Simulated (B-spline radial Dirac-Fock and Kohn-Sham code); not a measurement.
**Binding energies of Hs⁷⁴⁺**

System: hassium as Hs⁷⁴⁺, configuration [Ar] 3d10 4s2 4p4 (predicted ground configuration); nuclear rms radius 5.9666 fm (A = 269).

Calculated with an atomic code on a B-spline grid, using Dirac-Fock energy differences between relaxed states, corrected for Breit and QED terms. Correlation and solid-state effects are left out. Energies are counted from the vacuum level. Subshells whose hole state is unreliable or did not converge are left out.

All terms are in eV, carry their sign (relaxation lowers the binding energy) and add up to the binding energy; ⟨r⟩ is the mean radius of the orbital in the initial state.

| subshell | −ε (Koopmans) | relaxation | Breit | self-energy | vacuum polarisation | binding energy | ⟨r⟩ (bohr) |
| --- | --- | --- | --- | --- | --- | --- | --- |
| 1s | 179611.9 | -74.30 | -859.83 | -684.55 | 223.50 | 178216.7 | 0.011 |
| 2s | 40115.0 | -27.15 | -119.54 | -127.58 | 41.62 | 39882.3 | 0.043 |
| 2p1/2 | 39089.1 | -33.81 | -196.78 | -24.51 | 9.05 | 38843.0 | 0.034 |
| 3s | 14218.8 | -5.75 | -28.04 | -30.71 | 10.33 | 14164.6 | 0.112 |
| 3p1/2 | 13755.0 | -6.92 | -45.07 | -6.87 | 2.53 | 13698.7 | 0.104 |
| 3d3/2 | 10851.7 | -6.66 | -19.00 | 1.39 | -0.39 | 10827.0 | 0.107 |
| 3d5/2 | 10450.6 | -5.80 | -13.04 | 0.47 | -0.35 | 10431.9 | 0.112 |
| 4s | 6878.2 | -0.72 | -9.74 | -10.47 | 3.54 | 6860.8 | 0.225 |
| 4p | 6150.7 | -0.67 | -9.44 | -1.67 | 0.22 | 6139.1 | 0.249 |

For the deepest level, K (1s), the Breit terms make up -0.482 % of the binding energy, QED -0.259 % and orbital relaxation -0.042 %.

Spin-orbit splittings: 3d 395.1 eV.

Going to the tabulated ground configuration of the next ion removes an electron from N2,3 (4p), computed at 6139.1 eV. NIST lists 5880 ± 90 eV as the ionisation energy of this species (theoretical), -259.10 eV from the computed value. Where a p, d or f shell is open in either ion the computed value averages over both j values and all terms, while the table refers to the lowest levels; that difference holds spin-orbit splitting (largest in heavy or highly charged ions), term energies where several electrons share open shells, and correlation, and it can reach 10 % or more.
